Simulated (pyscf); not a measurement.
This saddle point was located with ωB97X-D3(BJ)/def2-SVP in PySCF.

```
Si
O 1 1.6876
Si 2 1.6778 1 100.09
O 3 1.7056 2 94.20 1 7.78
H 1 1.4788 2 117.84 3 -97.48
H 3 1.4806 2 111.75 1 -111.38
H 3 1.4826 6 112.25 2 130.05
H 1 1.5713 5 117.24 4 -51.15
C 1 1.9229 5 107.27 8 -110.29
F 9 1.3638 1 109.77 5 170.49
F 9 1.3676 10 108.27 1 118.91
H 9 1.1074 10 107.74 11 116.54
```
Charge 0, spin multiplicity 2.

Surface: doublet, charge 0. Lowest wavenumbers (cm⁻¹): 216i, 60, 83, 124, 198.

Question: What reaction is this the transition state of?

Answer: cyclic H₄O₂Si₂ (SMILES O1[SiH2]O[SiH2]1) + F–CH•–F ⇌ •O–SiH₂–O–SiH₂–CH(F)–F, a ring opening by addition read from left to right: O–Si broken and C–Si formed. At ωB97M-D3(BJ)/def2-TZVP it lies +125.2 kJ/mol from the left side and +54.8 kJ/mol from the right (each side as separated species at their lowest minima found). On the reactant side the descent ends in a complex of the two species (not fully relaxed), 15.7 kJ/mol under the separated species and 136.9 kJ/mol under the saddle at ωB97X-D3(BJ)/def2-TZVP. This is the saddle that the search found; another between the same sides may lie lower.
